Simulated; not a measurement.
Values are calculated unless marked as measured or tabulated.
Species: Bh4+. Configuration: [Rn] 5f14 6d3.

Level of theory: Dirac Kohn-Sham, PBEsol, spin-unpolarised, spherical densities, point nucleus; open shells are shared between the two j in proportion to 2j + 1 (a radial shooting solver on a logarithmic mesh with Libxc functionals).

Energy parts (Ry):
| part | energy |
|---|---|
| total | -83744.6124 |
| kinetic | 115715.4854 |
| electron-nucleus | -228175.9378 |
| Hartree | 29978.5892 |
| exchange-correlation | -1262.7492 |

Orbitals (lengths in bohr, moments of r in powers of bohr):
1s1/2: occ. 2; eigenvalue (Ry) -12506.22; <r^2> 0.0001634; <r^4> 8.191e-08; small-component weight 1.85e-01
2s1/2: occ. 2; eigenvalue (Ry) -2487.981; <r^2> 0.002347; <r^4> 0.00001017; small-component weight 4.51e-02
2p1/2: occ. 2; eigenvalue (Ry) -2407.275; <r^2> 0.001552; <r^4> 5.514e-06; small-component weight 4.52e-02
2p3/2: occ. 4; eigenvalue (Ry) -1788.700; <r^2> 0.002705; <r^4> 0.00001447; small-component weight 3.52e-02
3s1/2: occ. 2; eigenvalue (Ry) -659.3593; <r^2> 0.01542; <r^4> 0.0003649; small-component weight 1.58e-02
3p1/2: occ. 2; eigenvalue (Ry) -623.3750; <r^2> 0.01363; <r^4> 0.0003009; small-component weight 1.57e-02
3p3/2: occ. 4; eigenvalue (Ry) -475.3120; <r^2> 0.01963; <r^4> 0.0006038; small-component weight 1.27e-02
3d3/2: occ. 4; eigenvalue (Ry) -423.2352; <r^2> 0.01444; <r^4> 0.0003671; small-component weight 1.26e-02
3d5/2: occ. 6; eigenvalue (Ry) -396.6230; <r^2> 0.01597; <r^4> 0.0004404; small-component weight 1.20e-02
4s1/2: occ. 2; eigenvalue (Ry) -185.0986; <r^2> 0.06969; <r^4> 0.006950; small-component weight 6.04e-03
4p1/2: occ. 2; eigenvalue (Ry) -168.3496; <r^2> 0.06831; <r^4> 0.006834; small-component weight 5.93e-03
4p3/2: occ. 4; eigenvalue (Ry) -126.9495; <r^2> 0.09302; <r^4> 0.01252; small-component weight 4.78e-03
4d3/2: occ. 4; eigenvalue (Ry) -101.9949; <r^2> 0.08911; <r^4> 0.01209; small-component weight 4.56e-03
4d5/2: occ. 6; eigenvalue (Ry) -95.02738; <r^2> 0.09630; <r^4> 0.01405; small-component weight 4.31e-03
4f5/2: occ. 6; eigenvalue (Ry) -62.17499; <r^2> 0.08411; <r^4> 0.01205; small-component weight 3.97e-03
4f7/2: occ. 8; eigenvalue (Ry) -60.16638; <r^2> 0.08732; <r^4> 0.01292; small-component weight 3.86e-03
5s1/2: occ. 2; eigenvalue (Ry) -47.71294; <r^2> 0.2753; <r^4> 0.1055; small-component weight 2.21e-03
5p1/2: occ. 2; eigenvalue (Ry) -40.55974; <r^2> 0.2897; <r^4> 0.1186; small-component weight 2.10e-03
5p3/2: occ. 4; eigenvalue (Ry) -29.15528; <r^2> 0.3936; <r^4> 0.2193; small-component weight 1.64e-03
5d3/2: occ. 4; eigenvalue (Ry) -19.06215; <r^2> 0.4569; <r^4> 0.3090; small-component weight 1.40e-03
5d5/2: occ. 6; eigenvalue (Ry) -17.41860; <r^2> 0.4963; <r^4> 0.3653; small-component weight 1.31e-03
5f5/2: occ. 6; eigenvalue (Ry) -5.85317; <r^2> 0.7884; <r^4> 1.102; small-component weight 8.59e-04
5f7/2: occ. 8; eigenvalue (Ry) -5.55145; <r^2> 0.8309; <r^4> 1.233; small-component weight 8.22e-04
6s1/2: occ. 2; eigenvalue (Ry) -10.23577; <r^2> 1.227; <r^4> 2.126; small-component weight 5.97e-04
6p1/2: occ. 2; eigenvalue (Ry) -7.88541; <r^2> 1.450; <r^4> 3.039; small-component weight 5.04e-04
6p3/2: occ. 4; eigenvalue (Ry) -5.78870; <r^2> 2.106; <r^4> 6.429; small-component weight 3.47e-04
6d3/2: occ. 1.2; eigenvalue (Ry) -3.20592; <r^2> 3.539; <r^4> 19.22; small-component weight 2.01e-04
6d5/2: occ. 1.8; eigenvalue (Ry) -3.02971; <r^2> 3.891; <r^4> 23.15; small-component weight 1.82e-04

The highest occupied level is 6d5/2 at -41.221 eV. Summed over all electrons, <r^2> = 47.01 bohr^2, which gives a Langevin (diamagnetic) susceptibility term of -37.2 x 10^-6 cm^3/mol. The density falls to 0.001 e/bohr^3 at r = 3.41 bohr.

Time and hardware: the run behind this took 0.3 s on one thread (processor not recorded).
